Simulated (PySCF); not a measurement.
Correlation energy of Am(85+) (americium, charge +85)

Starting occupation: [Ne]. All numbers are calculated (PySCF 2.14, X2C-1e with screened-nucleus spin-orbit coupling, Gaussian nucleus, in an even-tempered Gaussian basis (16 s from 20 bohr⁻², ratio 2.6; 14 p from 27 bohr⁻², ratio 2.6; 6 d from 27 bohr⁻², ratio 2.8; 3 f from 560 bohr⁻², ratio 2.8)). Frozen: 1s2; 8 electrons correlated; the 48 highest virtual spinors left out.

MP2 pair energies summed by pair of shells (mhartree):

| pair | energy | share (%) |
| --- | --- | --- |
| 2p1/2-2p3/2 | -114.43 | 32.0 |
| 2p3/2-2p3/2 | -105.16 | 29.4 |
| 2p3/2-2s1/2 | -57.77 | 16.2 |
| 2p1/2-2s1/2 | -35.00 | 9.8 |
| 2p1/2-2p1/2 | -28.18 | 7.9 |
| 2s1/2-2s1/2 | -16.56 | 4.6 |

Total MP2 correlation energy: -357.09 mhartree.

The virtual space was cut to 52 spinors, which keep -293.42 of the -357.09 mhartree of MP2 correlation.

```tsv
level	correlation energy (mhartree)
CCSD	-294.00
(T)	-0.01
CCSD(T)	-294.01
```

Diagnostics: T1 = 1.2e-05, largest double amplitude 0.001.

Cost of the coupled-cluster step: of the order of 18 core-seconds, for 8 occupied and 52 virtual spinors.

Iterations:

```
Init t2, MP2 energy = -0.293418802010328
CCSD nocc = 8, nmo = 60
Init t2, MP2 energy = -0.293418802010328
Init E_corr(GCCSD) = -0.293418802010328
cycle = 1  E_corr(GCCSD) = -0.293994148395213  dE = -0.000575346385  norm(t1,t2) = 7.51002e-05
cycle = 2  E_corr(GCCSD) = -0.294004621388703  dE = -1.04729935e-05  norm(t1,t2) = 1.09e-06
cycle = 3  E_corr(GCCSD) = -0.294004728589685  dE = -1.07200982e-07  norm(t1,t2) = 2.1654e-08
cycle = 4  E_corr(GCCSD) = -0.294004728519615  dE = 7.00702274e-11  norm(t1,t2) = 9.03425e-11
GCCSD converged
E(GCCSD) = -19580.84358754545  E_corr = -0.2940047285196152
```

The coupled-cluster values are those of the cut space; adding the MP2 remainder, -63.67 mhartree, estimates the full space.

At this charge the one-electron X2C treatment keeps the bare 1/r₁₂, with no two-electron picture change or Breit term. The effect here is smaller than on the frozen 1s shell.
